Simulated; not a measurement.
Consider the substitution at a C–C bond: `OCCOCCO` + `OBO` → `OBOCO` + `COCCO`.

Gas-phase electronic energies from the program, PBE0-D4/def2-TZVP geometries. CCSD(T)/CBS is the MP2 limit (def2-TZVPP, def2-QZVPP) plus CCSD(T) − MP2 in def2-TZVPP, frozen cores. This one scheme is used for every species. Functionals use def2-TZVPP. Each species was taken in one conformer, which may not be the lowest.

```json
{"level": "ωB97X-V", "ΔE (eV)": "0.26"}
{"level": "SCS-MP2/def2-TZVPP", "ΔE (eV)": "0.29"}
{"level": "CCSD(T)/def2-TZVPP", "ΔE (eV)": "0.29"}
{"level": "HF/def2-QZVPP", "ΔE (eV)": "0.22"}
```

Task: What does CCSD(T)/CBS give? (Estimate.)

Result: The calculation gave: +0.32 eV. The listed levels differ from it by -0.06, -0.03, -0.03, -0.10 eV.

Largest T1 diagnostic among the species: 0.013.

In def2-TZVPP, CCSD(T) changes the Hartree–Fock value by +0.07 eV (the triples alone add −0.00 eV) and MP2 changes it by +0.10 eV.

CCSD(T)/CBS has its own doubt, a few kJ/mol and more with outer-core shells, so smaller differences from it don't rank the levels.

Wall-clock time of a run on species here: CCSD(T)/def2-QZVPP single point, 23 s. It ran on one NVIDIA H100 GPU, with 2 threads of AMD EPYC 7R13. Shared host and GPU; development build.
